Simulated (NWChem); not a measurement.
# CH$_{3}$NOSi; SMILES O1C=N[SiH2]1

```xyz
7

C     -0.0651    -1.1705     0.0000
N     -1.1655    -0.4803     0.0000
Si    -0.0360     0.9101     0.0000
O      1.1122    -0.4463     0.0000
H      0.0412    -2.2763     0.0000
H      0.0574     1.7454     1.2387
H      0.0574     1.7454    -1.2387
```
Atoms are numbered in this order, from 1.

Geometry: optimised at PBE-D3(BJ)/def2-SVP.

Symmetry labels are those of Cs in the frame above (b1 and b2, or b-type labels, depend on it).

Question: List the 4 lowest vertical singlet excitations from CAM-B3LYP/def2-SVP, full TDDFT (NWChem).

Answer: 
| state | energy (eV) | oscillator strength | symmetry | leading excitation (squared amplitude) |
|---|---|---|---|---|
| S1 | 5.55 | 0.001 | a" | HOMO → LUMO+1 (0.99) |
| S2 | 6.34 | 0.003 | a" | HOMO−1 → LUMO (0.99) |
| S3 | 6.34 | 0.008 | a' | HOMO → LUMO (0.97) |
| S4 | 6.73 | 0.061 | a' | HOMO−1 → LUMO+1 (0.90) |
